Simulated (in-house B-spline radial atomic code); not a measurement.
# RPA and G0W0 on HSE06: Ac²⁺

Configuration [Rn] 7s1, highest spin, mean-field start HSE06. Computed with an all-electron radial atomic-structure program (B-spline basis): all electrons, scalar-relativistic (spin-free one-electron X2C), finite nucleus, each spin shell either full or empty, empty states to l = 9 with an (l + 1/2)⁻⁴ tail; G0W0 by contour deformation at full frequency.

Without the two-electron picture change, the correlation of inner shells comes somewhat too large for so heavy an element.

RPA overbinds a lone outer s electron by self-correlation, and G0W0 tends to as well.

Command:
```bash
python run_gw.py task.json out
```
Settings (radii: box in bohr, nucleus in fm):
```
Z                        89
electrons                87
configuration            [Rn] 7s1
hamiltonian              x2c
method                   hse06
lmax                     9
rms_radius               5.66974
spin_polarised           True
box_radius               17.55
intervals                68
ion_configuration        [Xe] 4f14 5d10 6s2 6p6
```

Cost of the run: 29 s on 1 thread of Arm Neoverse N1, with other jobs on the host.

Energies (hartree):

```
                                     term         value
                         mean-field total  -25710.70334
Hartree-Fock functional on these orbitals  -25704.21171
                      direct second order       -8.7655
                    second-order exchange          2.17
                         SOSEX correction        2.0497
```

What is the RPA correlation energy, and what remains with SOSEX?

RPA gives -7.7626 hartree (-2.43 eV per electron); RPA + SOSEX gives -5.7128, and the second-order doubles -6.5956 hartree (no singles). RPA lacks exchange-type terms and so overcorrelates at short range.

Quasi-particle levels (eV):

```
  level  occupied  mean field  Σx - vxc     Σc  QP weight     G0W0
  7s up       yes     -15.206     -1.41      ?          ?        ?
6p down       yes      -35.00     -3.85  -0.48      0.859   -39.34
  6d up        no     -13.937      4.40  -1.71      0.724  -11.244
```

G0W0 = mean field + (Σx - vxc) + Σc, with Σc (partial-wave tail included) taken at the quasi-particle energy. Only the outer levels were computed. Levels of low weight are left out.

Where does G0W0 put 7s up?

At -17.995 eV, with Σc = -1.38 eV and a quasi-particle weight of 0.925. The tabulated removal energy is 17.436 ± 0.006 eV (NIST, semi-empirical); the calculation leaves out spin-orbit coupling, Breit and QED terms, and what these don't explain is the method's own error.

What does it cost to remove one electron (to [Xe] 4f14 5d10 6s2 6p6) by differences of total energies, each species on its own start (correlation terms add to the Hartree-Fock functional)?

HSE06 17.511 eV, Hartree-Fock functional 16.578 eV, + RPA 17.953 eV, + RPA + SOSEX 17.355 eV, + second order 18.014 eV. Tabulated: 17.436 ± 0.006 eV (NIST, semi-empirical); the calculation leaves out spin-orbit coupling, Breit and QED terms, and what these don't explain is the method's own error.
